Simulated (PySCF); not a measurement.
**Inner-shell spinors of the heavy atoms in Pt(PH3)2(C2H2) ([PH3]->[Pt]1(<-[PH3])<-[CH]#[CH]->1, C$_{2}$H$_{8}$P$_{2}$Pt)**

Geometry:
| atom | x (Å) | y (Å) | z (Å) |
| --- | --- | --- | --- |
| Pt1 | -0.222 | -0.351 | -0.124 |
| P2 | 2.040 | -0.078 | 0.148 |
| H3 | 2.768 | -0.964 | 0.991 |
| H4 | 2.599 | 1.127 | 0.668 |
| H5 | 2.902 | -0.177 | -0.979 |
| P6 | -0.937 | 1.736 | 0.508 |
| H7 | -1.507 | 2.603 | -0.465 |
| H8 | -0.054 | 2.699 | 1.079 |
| H9 | -1.970 | 1.875 | 1.477 |
| C10 | -1.786 | -1.558 | -0.660 |
| C11 | -0.692 | -2.226 | -0.794 |
| H12 | -2.869 | -1.567 | -0.748 |
| H13 | -0.243 | -3.173 | -1.080 |

[PySCF integrals, density fitting: core levels; PBE0/pcSseg-1 (x2c-TZVPall-2c with s functions decontracted on Pt, pcSseg-1 with s functions decontracted on P), no solvent, Gaussian nuclear model, PBE0-D3(BJ)/def2-SVP geometry]

Spinor energies are not binding energies: they lack relaxation and carry the functional's self-interaction error, while the splittings of deep shells compare well with spectra.

Task: List the spinor energies −ε of Pt1 between 25 eV and 9 keV with their spin–orbit splittings (two-component X2C with spin–orbit coupling (screened-nuclear two-electron part)).

Result: 
```tsv
shell	−ε (eV)	splitting (eV)
3s	3255.7	
3p1/2	2996.2	380.92
3p3/2	2615.3	
3d3/2	2185.0	81.83
3d5/2	2103.2	
4s	708.4	
4p1/2	597.9	91.06
4p3/2	506.9	
4d3/2	326.1	17.15
4d5/2	308.9	
4f5/2	76.32	3.40
4f7/2	72.92	
5s	106.33	
5p1/2	70.54	15.10
5p3/2	55.44
```

The PySCF run behind this (13 atoms in its input) took 8.5 min on one thread of Arm Neoverse V2, with a peak memory of 1.9 GiB. The host was shared with other jobs, which can slow a run.
